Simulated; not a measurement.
Results of a calculation; reference values are marked as such.
The technetium ion Tc2+, configuration [Kr] 4d5. Level of theory: Dirac Kohn-Sham, PBE, spin-unpolarised, spherical densities, point nucleus; open shells are shared between the two j in proportion to 2j + 1; speed of light set to 205.554 atomic units (1.5 times the physical value, a model run) (a radial shooting solver on a logarithmic mesh with Libxc functionals).

Normalised radial functions P(r) = r R(r) (large component), r in bohr:

```
   r/bohr * 4s1/2, o 4p1/2 (the largest magnitude, 1.12, reaches the edge; | marks zero, & curves that meet)
 0.002098                             o *
 0.002423                             o *
 0.002798                             o *
 0.003232                             o *
 0.003732                             o  *
  0.00431                             o  *
 0.004978                             o  *
 0.005795                             o   *
 0.006693                             o   *
 0.007729                             o   *
 0.008927                             |o   *
  0.01031                             |o   *
  0.01191                             |o   *
  0.01375                             |o    *
  0.01601                             | o   *
  0.01849                             | o   *
  0.02135                             |  o *
  0.02466                             |  o *
  0.02848                             |   &
  0.03289                             |  * o
  0.03798                             | *   o
  0.04421                             *     o
  0.05106                           * |      o
  0.05897                         *   |       o
   0.0681                       *     |       o
  0.07865                     *       |        o
  0.09083                    *        |       o
   0.1049                    *        |      o
   0.1221                    *        |    o
    0.141                       *     | o
   0.1629                          * o|
   0.1881                        o    | *
   0.2172                    o        |      *
   0.2509                 o           |          *
   0.2898                o            |             *
   0.3373                o            |              *
   0.3896                   o         |           *
   0.4499                        o    |     *
   0.5196                           * |o
   0.6001                   *         |        o
    0.693           *                 |               o
   0.8003     *                       |                    o
   0.9317  *                          |                        o
    1.076   *                         |                        o
    1.243      *                      |                      o
    1.435           *                 |                  o
    1.657                 *           |              o
    1.914                     *       |         o
    2.211                         *   |     o
    2.574                           * |  o
    2.972                            *| o
    3.432                             *o
    3.964                             &
    4.578                             &
    5.287                             &
    6.106                             &
    7.108                             &
    8.209                             &
    9.481                             &
    10.95                             &
```

4s1/2: eigenvalue -87.192 eV, 3 radial nodes at r = 0.0447, 0.178, 0.504 bohr, <r> = 1.07 bohr, 90 % of the charge inside 1.56 bohr. 4p1/2: eigenvalue -61.897 eV, 2 radial nodes at r = 0.156, 0.505 bohr, <r> = 1.17 bohr, 90 % of the charge inside 1.73 bohr.

The calculation behind this took 0.18 s of wall time on one thread (processor not recorded).
